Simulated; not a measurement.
`C[S][Sn][Br]` + H–F → `C[S][Sn][F]` + HBr  (ligand exchange at the Sn–Br bond)

Computed with an electronic-structure code on PBE0-D4/def2-TZVP structures; ΔE is electronic, products minus reactants. CCSD(T)/CBS adds triple-zeta CCSD(T) − MP2 to the extrapolated MP2 energy (def2 sets, frozen cores). This one scheme is used for every species. DFT in def2-TZVPP. B3LYP here is the variant with VWN-RPA as its local correlation; programs differ in this. def2 core potentials past Kr. For Br, Sn outer-core shells are correlated without core-valence functions, which leaves a few kJ/mol of doubt a bond. Scalar relativity is left out up to krypton. One conformer a species, not always the lowest.

`C[S][Sn][Br]`:

```xyz
7

C     0.072   -0.624   -0.775
S    -1.171    0.685   -0.638
Sn   -0.915    1.911    1.421
Br    1.073    0.695    2.434
H     0.712   -0.655    0.106
H     0.675   -0.434   -1.662
H    -0.446   -1.577   -0.887
```

H–F:

Z-matrix (Å, degrees):
```
F
H 1 0.920
```

`C[S][Sn][F]`:

```xyz
7

C     0.863    0.192    0.298
S     0.370   -0.027   -1.436
Sn   -1.995   -0.492   -1.359
F    -2.157   -0.388    0.587
H     0.010    0.072    0.964
H     1.625   -0.549    0.535
H     1.284    1.191    0.412
```

HBr:

```xyz
2

Br    0.534    0.366    0.292
H    -0.534   -0.366   -0.292
```

```tsv
level	ΔE (kJ/mol)	difference from CCSD(T)/CBS
LDA (SPW92)	43.0	-7.2
revPBE-D4	43.1	-7.1
B97M-V	30.4	-19.8
B3LYP-D4	42.7	-7.5
r2SCANh-D4	43.8	-6.4
r2SCAN0-D4	49.0	-1.2
BHLYP-D4	50.1	-0.1
CAM-B3LYP-D4	33.1	-17.1
ωB97X-V	34.5	-15.7
BLYP	27.2	-23.0
PBE0	47.5	-2.7
CAM-B3LYP	28.4	-21.8
LC-ωPBE	30.5	-19.7
CCSD/def2-SVP	35.7	-14.5
CCSD(T)/def2-SVP	36.0	-14.2
SCS-MP2/def2-TZVPP	45.7	-4.5
CCSD(T)/CBS	50.2	0
```

Largest T1 diagnostic among the species: 0.016.

The D4 term adds +7.7 kJ/mol with B3LYP and +4.2 kJ/mol with PBE0; it sums over pairs of atoms, weighted by their polarisabilities, and B3LYP, whose exchange is more repulsive, gets the larger term. At CCSD(T), def2-SVP lies −14.2 kJ/mol from the extrapolated value and def2-TZVPP −4.7 kJ/mol. From r2SCAN to r2SCAN0 (25 % exact exchange), in def2-TZVPP and without D4, ΔE moves by +8.7 kJ/mol.

CCSD(T)/CBS has its own doubt, a few kJ/mol and more with outer-core shells, so smaller differences from it don't rank the levels.

Wall times of runs on species here (2 to 7 atoms): revPBE-D4/def2-TZVPP single point (4 runs), 0.15 to 2.5 s each; BHLYP-D4/def2-TZVPP single point (4 runs), 0.2 to 4.2 s each; B3LYP-D4/def2-TZVPP single point (4 runs), 0.25 to 6 s each; r2SCANh-D4/def2-TZVPP single point (4 runs), 0.45 to 7 s each; B97M-V/def2-TZVPP single point (4 runs), 0.45 to 13 s each; PBE0-D4/def2-TZVP vibrational analysis (4 runs), 1.2 s to 2.3 min each. They ran on 2 to 4 threads of AMD EPYC 7R13 or Intel Xeon Platinum 8488C (where recorded). Some hosts were shared, so the times are rough. The program was a development build.
